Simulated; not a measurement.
Q: Spin polarisation of the 3d5 shell in Cr. Start: [Ar] 3d(up 2.5, down 2.5) 4s(up 0.5, down 0.5); electrons of 3d are moved from spin down to spin up, other shells keep equal spins. Calculated with a radial shooting solver on a logarithmic mesh with Libxc functionals: non-relativistic Kohn-Sham, SCAN, spin-polarised, spherical densities, point nucleus; meta-GGA in the generalised Kohn-Sham scheme. Estimate the energy gained and the exchange splitting at a moment of 4 Bohr magnetons.

A: At moment 4 the spin-polarisation energy is -4.052 eV and the 3d exchange splitting 3.954 eV, that is 0.988 eV per Bohr magneton; E = -I m^2/4 would give I = 1.013 eV.

Run times: of two timed runs behind this, the shorter took 0.14 s of wall time and the longer 0.18 s, on one thread (processor not recorded).
